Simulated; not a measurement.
Nudged elastic band run: BGaH7NSi

input.yaml

```yaml
crystal:
  periodic: [false, false, false]
  atoms:
    - { symbol: "N", position_ang: [-0.078755, 1.680304, 0.141288] }
    - { symbol: B, position_ang: [0.083079, 0.302052, 0.029113] }
    - { symbol: Si, position_ang: [-1.579046, -0.883996, -0.145742] }
    - { symbol: Ga, position_ang: [2.100817, -0.467592, 0.051547] }
    - { symbol: H, position_ang: [-0.970259, 2.136618, 0.141106] }
    - { symbol: H, position_ang: [0.683336, 2.322669, 0.23097] }
    - { symbol: H, position_ang: [-1.650829, -1.865052, 0.971568] }
    - { symbol: H, position_ang: [-2.848257, -0.099499, -0.134504] }
    - { symbol: H, position_ang: [-1.546923, -1.662852, -1.413845] }
    - { symbol: H, position_ang: [3.326924, 0.537221, 0.207241] }
    - { symbol: H, position_ang: [2.479913, -1.999874, -0.07875] }
basis:
  gaussian: { orbitals: def2-SVP }
hamiltonian:
  xc: hf
neb:
  order_check: false
  images: 7
  f_tol: 0.05
  max_iterations: 60
  final_atoms:
    - { symbol: "N", position_ang: [0.14724048, 0.7973246, 0.07452436] }
    - { symbol: B, position_ang: [-0.46710606, -0.44074009, -0.04590429] }
    - { symbol: Si, position_ang: [-2.50109104, -0.63848717, -0.15409625] }
    - { symbol: Ga, position_ang: [4.65073586, 0.7951146, 0.24579563] }
    - { symbol: H, position_ang: [-0.34981336, 1.66340952, 0.11442485] }
    - { symbol: H, position_ang: [1.141052, 0.90588074, 0.12993867] }
    - { symbol: H, position_ang: [-3.0225015, -1.47026992, 0.96525498] }
    - { symbol: H, position_ang: [-3.19839047, 0.67872284, -0.09310832] }
    - { symbol: H, position_ang: [-2.91122957, -1.30039905, -1.42302849] }
    - { symbol: H, position_ang: [0.24202016, -1.41548846, -0.08358796] }
    - { symbol: H, position_ang: [6.2690835, 0.42493139, 0.26977881] }
  initial_path:
    images:
      - { positions_ang: [[-0.078755, 1.680304, 0.141288], [0.083079, 0.302052, 0.029113], [-1.579046, -0.883996, -0.145742], [2.100817, -0.467592, 0.051547], [-0.970259, 2.136618, 0.141106], [0.683336, 2.322669, 0.23097], [-1.650829, -1.865052, 0.971568], [-2.848257, -0.099499, -0.134504], [-1.546923, -1.662852, -1.413845], [3.326924, 0.537221, 0.207241], [2.479913, -1.999874, -0.07875]] }
      - { positions_ang: [[-0.00449086, 1.63670561, 0.14244591], [0.10065537, 0.26066841, 0.02637599], [-1.568535, -0.87404139, -0.14499644], [2.11814649, -0.47215281, 0.05359348], [-0.86743825, 2.14048386, 0.1480556], [0.79138942, 2.23812208, 0.23157423], [-1.67498421, -1.84984845, 0.96780227], [-2.81907807, -0.06913241, -0.13436644], [-1.56914216, -1.65399495, -1.4073513], [2.85831805, 0.59611076, 0.18493543], [2.63515923, -1.95292172, -0.06807673]] }
      - { positions_ang: [[0.06977327, 1.59310722, 0.14360381], [0.11823174, 0.21928481, 0.02363898], [-1.55802399, -0.86408678, -0.14425087], [2.13547598, -0.47671362, 0.05563997], [-0.7646175, 2.14434973, 0.1550052], [0.89944284, 2.15357517, 0.23217847], [-1.69913942, -1.8346449, 0.96403653], [-2.78989915, -0.03876581, -0.13422889], [-1.59136133, -1.6451379, -1.40085759], [2.38971211, 0.65500051, 0.16262985], [2.79040545, -1.90596943, -0.05740345]] }
      - { positions_ang: [[0.14403741, 1.54950883, 0.14476172], [0.13580811, 0.17790122, 0.02090197], [-1.54751299, -0.85413217, -0.14350531], [2.15280547, -0.48127443, 0.05768645], [-0.66179675, 2.14821559, 0.1619548], [1.00749625, 2.06902825, 0.2327827], [-1.72329463, -1.81944135, 0.9602708], [-2.76072022, -0.00839922, -0.13409133], [-1.61358049, -1.63628086, -1.39436389], [1.92110616, 0.71389027, 0.14032428], [2.94565168, -1.85901715, -0.04673018]] }
      - { positions_ang: [[0.21830154, 1.50591044, 0.14591963], [0.15338449, 0.13651763, 0.01816496], [-1.53700198, -0.84417756, -0.14275975], [2.17013496, -0.48583523, 0.05973293], [-0.558976, 2.15208145, 0.1689044], [1.11554967, 1.98448133, 0.23338693], [-1.74744984, -1.8042378, 0.95650506], [-2.7315413, 0.02196738, -0.13395377], [-1.63579966, -1.62742381, -1.38787019], [1.45250021, 0.77278003, 0.1180187], [3.1008979, -1.81206486, -0.0360569]] }
      - { positions_ang: [[0.20053628, 1.32876398, 0.12807081], [-0.00173815, -0.0077968, 0.00214765], [-1.77802425, -0.79275496, -0.14559387], [2.79028518, -0.16559778, 0.1062486], [-0.50668534, 2.02991347, 0.15528451], [1.12192525, 1.71483119, 0.20752487], [-2.06621275, -1.72074583, 0.95869254], [-2.84825359, 0.18615624, -0.12374241], [-1.95465714, -1.54566762, -1.39665976], [1.1498802, 0.22571291, 0.06761704], [3.8929443, -1.2528158, 0.04040203]] }
      - { positions_ang: [[0.18277101, 1.15161752, 0.11022199], [-0.15686078, -0.15211123, -0.01386966], [-2.01904651, -0.74133236, -0.148428], [3.41043541, 0.15463968, 0.15276428], [-0.45439468, 1.90774549, 0.14166462], [1.12830084, 1.44518104, 0.1816628], [-2.38497567, -1.63725386, 0.96088002], [-2.96496588, 0.35034511, -0.11353105], [-2.27351462, -1.46391143, -1.40544934], [0.84726019, -0.32135422, 0.01721537], [4.6849907, -0.69356674, 0.11686095]] }
      - { positions_ang: [[0.16500574, 0.97447106, 0.09237318], [-0.31198342, -0.29642566, -0.02988697], [-2.26006878, -0.68990976, -0.15126212], [4.03058563, 0.47487714, 0.19927995], [-0.40210402, 1.7855775, 0.12804473], [1.13467642, 1.17553089, 0.15580074], [-2.70373858, -1.55376189, 0.9630675], [-3.08167818, 0.51453397, -0.10331968], [-2.59237209, -1.38215524, -1.41423891], [0.54464017, -0.86842134, -0.03318629], [5.4770371, -0.13431767, 0.19331988]] }
      - { positions_ang: [[0.14724048, 0.7973246, 0.07452436], [-0.46710606, -0.44074009, -0.04590429], [-2.50109104, -0.63848717, -0.15409625], [4.65073586, 0.7951146, 0.24579563], [-0.34981336, 1.66340952, 0.11442485], [1.141052, 0.90588074, 0.12993867], [-3.0225015, -1.47026992, 0.96525498], [-3.19839047, 0.67872284, -0.09310832], [-2.91122957, -1.30039905, -1.42302849], [0.24202016, -1.41548846, -0.08358796], [6.2690835, 0.42493139, 0.26977881]] }
```

Launched with:

```bash
$ dft run input.yaml --threads 2 --pin off --max-ram 3072MiB --backend cpu --events-out ev --progress --plain --runs-dir out
```

Output, in part (warnings, iteration lines, the closing report on the highest movable image, with atoms numbered from 0):

```
NEB end point (image 0): max|allowed force component| = 1.326e-2 eV/Å (the criterion of neb.relax_end_points is 1.000e-2)
NEB end point (image 8): max|allowed force component| = 9.027e-3 eV/Å (the criterion of neb.relax_end_points is 1.000e-2)
NEB iter   1: max|band force component| = 1.501e1 eV/Å  barrier→ = 5.4172 eV  barrier← = 5.2375 eV  Δτ_max = 0.1996 Å  (334 SCF iters)
NEB iter   2: max|band force component| = 5.366e0 eV/Å  barrier→ = 4.7965 eV  barrier← = 4.6169 eV  Δτ_max = 0.2000 Å  (246 SCF iters)
NEB iter   3: max|band force component| = 3.228e0 eV/Å  barrier→ = 4.6984 eV  barrier← = 4.5188 eV  Δτ_max = 0.2000 Å  (251 SCF iters)
NEB iter   4: max|band force component| = 3.626e0 eV/Å  barrier→ = 3.6583 eV  barrier← = 3.4786 eV  Δτ_max = 0.1945 Å  (250 SCF iters)
NEB iter   5: max|band force component| = 3.231e0 eV/Å  barrier→ = 3.6431 eV  barrier← = 3.4635 eV  Δτ_max = 0.2000 Å  (247 SCF iters)
NEB iter   6: max|band force component| = 2.777e0 eV/Å  barrier→ = 4.1917 eV  barrier← = 4.0120 eV  Δτ_max = 0.1008 Å  (253 SCF iters)
NEB iter   7: max|band force component| = 2.104e0 eV/Å  barrier→ = 4.1780 eV  barrier← = 3.9983 eV  Δτ_max = 0.1000 Å  (246 SCF iters)
NEB iter   8: max|band force component| = 1.907e0 eV/Å  barrier→ = 3.8705 eV  barrier← = 3.6908 eV  Δτ_max = 0.1001 Å  (248 SCF iters)
NEB iter   9: max|band force component| = 1.419e0 eV/Å  barrier→ = 3.4886 eV  barrier← = 3.3090 eV  Δτ_max = 0.1001 Å  (235 SCF iters)
NEB iter  10: max|band force component| = 1.681e0 eV/Å  barrier→ = 3.0773 eV  barrier← = 2.8977 eV  Δτ_max = 0.0500 Å  (233 SCF iters)
NEB iter  11: max|band force component| = 1.781e0 eV/Å  barrier→ = 2.8656 eV  barrier← = 2.6859 eV  Δτ_max = 0.1023 Å  (236 SCF iters)
NEB iter  12: max|band force component| = 2.173e0 eV/Å  barrier→ = 2.4667 eV  barrier← = 2.2871 eV  Δτ_max = 0.0998 Å  (230 SCF iters)
NEB iter  13: max|band force component| = 1.774e0 eV/Å  barrier→ = 2.0797 eV  barrier← = 1.9000 eV  Δτ_max = 0.2000 Å  (228 SCF iters)
NEB iter  14: max|band force component| = 1.670e0 eV/Å  barrier→ = 2.1016 eV  barrier← = 1.9219 eV  Δτ_max = 0.2000 Å  (228 SCF iters)
NEB iter  15: max|band force component| = 9.257e-1 eV/Å  barrier→ = 2.0631 eV  barrier← = 1.8835 eV  Δτ_max = 0.2000 Å  (220 SCF iters)
NEB iter  16: max|band force component| = 1.363e0 eV/Å  barrier→ = 1.7038 eV  barrier← = 1.5241 eV  Δτ_max = 0.1006 Å  (233 SCF iters)
NEB iter  17: max|band force component| = 7.748e-1 eV/Å  barrier→ = 1.5329 eV  barrier← = 1.3532 eV  Δτ_max = 0.2000 Å  (236 SCF iters)
NEB iter  18: max|band force component| = 6.689e-1 eV/Å  barrier→ = 1.1663 eV  barrier← = 0.9866 eV  Δτ_max = 0.2000 Å  (237 SCF iters)
NEB iter  19: max|band force component| = 5.007e-1 eV/Å  barrier→ = 0.8858 eV  barrier← = 0.7061 eV  Δτ_max = 0.1984 Å  (236 SCF iters)
NEB iter  20: max|band force component| = 8.223e-1 eV/Å  barrier→ = 0.6824 eV  barrier← = 0.5027 eV  CI = image 2  Δτ_max = 0.1998 Å  (233 SCF iters)
NEB iter  21: max|band force component| = 1.228e0 eV/Å  barrier→ = 0.8466 eV  barrier← = 0.6669 eV  CI = image 2  Δτ_max = 0.1001 Å  (227 SCF iters)
NEB iter  22: max|band force component| = 1.324e0 eV/Å  barrier→ = 0.9397 eV  barrier← = 0.7601 eV  CI = image 2  Δτ_max = 0.1998 Å  (221 SCF iters)
NEB iter  23: max|band force component| = 1.264e0 eV/Å  barrier→ = 1.1134 eV  barrier← = 0.9337 eV  CI = image 2  Δτ_max = 0.1999 Å  (228 SCF iters)
NEB iter  24: max|band force component| = 1.016e0 eV/Å  barrier→ = 1.3107 eV  barrier← = 1.1311 eV  CI = image 2  Δτ_max = 0.1985 Å  (234 SCF iters)
NEB iter  25: max|band force component| = 1.126e0 eV/Å  barrier→ = 1.4353 eV  barrier← = 1.2556 eV  CI = image 2  Δτ_max = 0.2000 Å  (231 SCF iters)
NEB iter  26: max|band force component| = 1.484e0 eV/Å  barrier→ = 1.4888 eV  barrier← = 1.3091 eV  CI = image 2  Δτ_max = 0.1753 Å  (238 SCF iters)
NEB iter  27: max|band force component| = 1.101e0 eV/Å  barrier→ = 1.4596 eV  barrier← = 1.2800 eV  CI = image 2  Δτ_max = 0.0767 Å  (222 SCF iters)
NEB iter  28: max|band force component| = 9.000e-1 eV/Å  barrier→ = 1.4238 eV  barrier← = 1.2442 eV  CI = image 2  Δτ_max = 0.0706 Å  (229 SCF iters)
NEB iter  29: max|band force component| = 4.310e-1 eV/Å  barrier→ = 1.4055 eV  barrier← = 1.2259 eV  CI = image 2  Δτ_max = 0.1011 Å  (228 SCF iters)
NEB iter  30: max|band force component| = 2.058e-1 eV/Å  barrier→ = 1.3947 eV  barrier← = 1.2150 eV  CI = image 2  Δτ_max = 0.0926 Å  (223 SCF iters)
NEB iter  31: max|band force component| = 1.097e-1 eV/Å  barrier→ = 1.3891 eV  barrier← = 1.2095 eV  CI = image 2  Δτ_max = 0.0864 Å  (219 SCF iters)
NEB iter  32: max|band force component| = 7.606e-2 eV/Å  barrier→ = 1.3879 eV  barrier← = 1.2082 eV  CI = image 2  Δτ_max = 0.0816 Å  (218 SCF iters)
NEB iter  33: max|band force component| = 6.156e-2 eV/Å  barrier→ = 1.3876 eV  barrier← = 1.2079 eV  CI = image 2  Δτ_max = 0.0694 Å  (197 SCF iters)
NEB iter  34: max|band force component| = 7.763e-2 eV/Å  barrier→ = 1.3875 eV  barrier← = 1.2078 eV  CI = image 2  Δτ_max = 0.0349 Å  (193 SCF iters)
NEB iter  35: max|band force component| = 8.478e-2 eV/Å  barrier→ = 1.3875 eV  barrier← = 1.2078 eV  CI = image 2  Δτ_max = 0.0174 Å  (190 SCF iters)
NEB iter  36: max|band force component| = 6.986e-2 eV/Å  barrier→ = 1.3874 eV  barrier← = 1.2078 eV  CI = image 2  Δτ_max = 0.0174 Å  (183 SCF iters)
NEB iter  37: max|band force component| = 3.618e-2 eV/Å  barrier→ = 1.3874 eV  barrier← = 1.2078 eV  CI = image 2  Δτ_max = 0.0000 Å  (436 SCF iters)
Total energy: -62448.52336162 eV, -2294.9409044101 hartree
Atom 0 at     0.114393     1.719560     0.673236 Å, force     0.004148     0.003913     0.003762 eV/Å
Atom 1 at     0.251503     0.362795     0.258172 Å, force     0.006376    -0.008117    -0.000416 eV/Å
Atom 2 at    -1.347696    -0.830935    -0.166020 Å, force     0.001944     0.002485    -0.002128 eV/Å
Atom 3 at     1.929762    -0.757931     0.140249 Å, force    -0.010672     0.010354    -0.004309 eV/Å
Atom 4 at    -0.698932     2.251515     0.442352 Å, force    -0.000549    -0.001495     0.000391 eV/Å
Atom 5 at     0.871319     2.287111     0.988465 Å, force    -0.001788     0.000418    -0.000007 eV/Å
Atom 6 at    -2.138779    -1.157118     1.051149 Å, force     0.001062     0.000911    -0.000343 eV/Å
Atom 7 at    -2.288107    -0.229399    -1.152646 Å, force    -0.000304    -0.000510     0.000261 eV/Å
Atom 8 at    -0.870427    -2.123983    -0.743266 Å, force    -0.000360    -0.002445    -0.000325 eV/Å
Atom 9 at     1.085055     0.138796    -1.122220 Å, force     0.002939    -0.007223     0.002275 eV/Å
Atom 10 at     3.091910    -1.660413    -0.369479 Å, force    -0.002796     0.001709     0.000839 eV/Å
Dipole moment:     0.431829     0.264698     0.149003 e Å
```

The run converged. Neighbouring images differ by up to 1.4 eV, so the band resolves the path poorly. A vibrational analysis at the climbing image gives one clearly imaginary mode, 620i cm⁻¹: a first-order saddle point. The orbitals stay closed-shell, which can raise the energy where a bond breaks towards radicals; this wasn't checked here.

Final band (atoms are numbered from 1 in the order of the input):

```tsv
image	path coordinate (Å)	energy (kcal/mol)	B2–Ga4 (Å)	Ga4–H10 (Å)	B2–H10 (Å)
0	0.00	0.0	2.16	1.59	3.26
1	2.47	0.5	2.14	1.59	3.25
2	4.95	32.0	2.02	1.76	1.63
3	6.85	5.7	3.58	3.01	1.21
4	8.74	5.5	4.19	3.24	1.21
5	10.64	4.9	4.31	3.17	1.21
6	12.54	4.5	4.19	3.25	1.21
7	14.43	4.3	4.70	4.03	1.21
8	16.33	4.1	5.27	4.94	1.21
```

Time of the run: 6.2 min on 2 threads of Intel(R) Xeon(R) Platinum 8488C (Sapphire Rapids), with other jobs on the host, peak memory 0.27 GiB.
